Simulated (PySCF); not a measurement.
Ga(F)2(OH)(NH3) (F2GaH4NO), SMILES N.[F][Ga]([OH])[F] (of its parts, which are bonded in the computed structure), neutral, multiplicity 1. Geometry: PBE0-D3(BJ)/def2-SVP. The structure was generated by enumeration; whether it is a known compound was not checked. Other conformers were not sampled.

The numbers are results of PySCF 2.14.0 with PBE0-D3(BJ)/def2-SVP, not measurements.

Harmonic wavenumbers (cm⁻¹): 87, 111, 134, 150, 195, 206, 215, 422, 644, 646, 657, 712, 728, 798, 1195, 1615, 1615, 3496, 3629, 3634, 3939. Rotational constants (GHz): 3.114, 3.019, 2.917; symmetry number 1.

**Question.** Work out the zero-point energy and the ideal-gas rigid-rotor harmonic-oscillator thermochemistry at 298.15 K and 1 atm.

**Answer.** ZPE = ½ Σ hcν = ½ × 24827 cm⁻¹ = 148.50 kJ/mol. H − E(el) = 172.73 kJ/mol. Entropy in J/(mol K): translation 170.53, rotation 112.40, vibration 90.57, total 373.50. G − E(el) = 61.37 kJ/mol. Cp = 116.83 J/(mol K). Modes under 150 cm⁻¹ make the vibrational entropy uncertain.
